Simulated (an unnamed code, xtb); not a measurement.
PBE against CCSD(T) for SiHCl, multiplicity 1. Each level is taken at its own relaxed geometries (xtb for GFN1-xTB, GFN2-xTB; the unnamed code for the rest; where no basis is named, def2-TZVP; correlated levels with the program's default frozen cores; DFT functionals carry a dispersion term only where D3 is named; B3LYP without a tag has the VWN-RPA local term).

The structure compared is the lowest at CCSD(T) among those that both levels reach and that pass the checks made (modes over 15 cm⁻¹, clear bonding, no singlet with degenerate open orbitals and, where defined, T1 under 0.022 for singlets or 0.03 for open shells and <S²> within 0.1 of the pure value). Its geometry at CCSD(T):

```xyz
3

Si     0.2333     0.0000    -0.7855
H      1.2304     0.0000     0.3615
Cl    -1.4638     0.0000     0.4241
```
Charge 0, spin multiplicity 1.

```
quantity                               GFN1-xTB  GFN2-xTB  B3LYP/6-31G*  PBE  r2SCAN0  CCSD(T)
-------------------------------------  --------  --------  ------------  ---  -------  -------
mean Cl–Si bond (Å)                       2.049     2.063         2.111    ?    2.071    2.084
mean Si–H bond (Å)                        1.504     1.484         1.533    ?    1.520    1.520
highest mode (cm⁻¹)                        1921      2066          2030    ?     2056     2062
harmonic zero-point energy (kcal/mol)      4.61      4.60          4.79    ?     4.89     4.88
```

### Question
Estimate the withheld PBE values from the levels shown.

### Answer

- mean Cl–Si bond (Å), PBE: 2.096
- mean Si–H bond (Å), PBE: 1.544
- highest mode (cm⁻¹), PBE: 1936
- harmonic zero-point energy (kcal/mol), PBE: 4.60

PBE − CCSD(T): mean Cl–Si bond (Å) +0.012; mean Si–H bond (Å) +0.025; highest mode (cm⁻¹) -126; harmonic zero-point energy (kcal/mol) -0.28.

The ab initio and DFT runs are restricted. Only some starts were tried; other isomers or loose complexes may lie lower. Modes are matched by rank, not by symmetry. 

CCSD(T) is a level with limits of its own, so these are differences from it and not errors. Differences are taken before rounding.
CCSD(T): The log notes that the restricted HF determinant, a minimum among restricted ones, is lowered by spin polarisation, as is common in HF with low-lying triplets, stretched bonds or diradicals.
Bonds are judged by distance (1.2 times the sum of covalent radii, 1.32 for bridging hydrogen, 1.5 where pieces are held stiffly; atoms across a flat four-ring of two O, N, S or halogen bridges, and doubly bridged s-block atoms, are not joined).
